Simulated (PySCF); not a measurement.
**19F chemical shifts**

Theoretical values (PySCF 2.14.0 with density-fitted response routines): geometry from GFN2-xTB, σ from GIAO-PBE0/pcSseg-1. A single conformation, relativity neglected, equivalent nuclei averaged, isolated molecule.

Shieldings were converted by a linear fit to measured shifts: 19F (scatter 6.0 ppm rms, 7.0 ppm with the 5 outliers that the fit left out vs CFCl3, solution or neat liquid, with a term for F on sp3 carbon). Occasional misses reach two or three times the rms, and more in compound classes unlike the fitted ones.

(1) Give the 19F shifts of `CC(=O)C#CC(F)=C(F)F`, `O=C1CC=C1C(F)=C(F)F`, `C=C[C@](F)(Cl)C#CCC(F)(F)F`.

(2) Match the shifts -51.5, -61.0, -77.0 ppm to `COc1ccc(/P=C\F)cc1`, `CC(=O)c1cpc(F)cc1C`, `C=C/P=C(\C=C)C(F)(F)F`.

Results:

(1) 
| compound | environment | δ (ppm) |
| --- | --- | --- |
| [CH3:1][C:2](=[O:3])[C:4]#[C:5][C:6]([F:7])=[C:8]([F:9])[F:10] | F10: vinylic fluorine | -73.6 |
| [CH3:1][C:2](=[O:3])[C:4]#[C:5][C:6]([F:7])=[C:8]([F:9])[F:10] | F9: vinylic fluorine | -96.7 |
| [CH3:1][C:2](=[O:3])[C:4]#[C:5][C:6]([F:7])=[C:8]([F:9])[F:10] | F7: vinylic fluorine | -178.7 |
| [O:1]=[C:2]1[CH2:3][CH:4]=[C:5]1[C:6]([F:7])=[C:8]([F:9])[F:10] | F10: vinylic fluorine | -92.2 |
| [O:1]=[C:2]1[CH2:3][CH:4]=[C:5]1[C:6]([F:7])=[C:8]([F:9])[F:10] | F9: vinylic fluorine | -101.7 |
| [O:1]=[C:2]1[CH2:3][CH:4]=[C:5]1[C:6]([F:7])=[C:8]([F:9])[F:10] | F7: vinylic fluorine | -192.2 |
| [CH2:1]=[CH:2][C@:3]([F:4])([Cl:5])[C:6]#[C:7][CH2:8][C:9]([F:10])([F:11])[F:12] | F10/11/12: fluorine of a CF3 group (×3) | -65.5 |
| [CH2:1]=[CH:2][C@:3]([F:4])([Cl:5])[C:6]#[C:7][CH2:8][C:9]([F:10])([F:11])[F:12] | F4: fluorine on an sp3 carbon | -110.0 |

(2) -51.5: COc1ccc(/P=C\F)cc1 (fluorine bonded to C); -61.0: C=C/P=C(\C=C)C(F)(F)F (fluorine of a CF3 group); -77.0: CC(=O)c1cpc(F)cc1C (aryl fluorine).

Run times: 6 timed runs behind this (PBE0/pcSseg-1 NMR shielding; inputs of 13 to 19 atoms) took 25 s to 3 min of wall time each (median 62 s), on one thread of Arm Neoverse V1 (where recorded). Some hosts were shared with other jobs, which can slow a run.
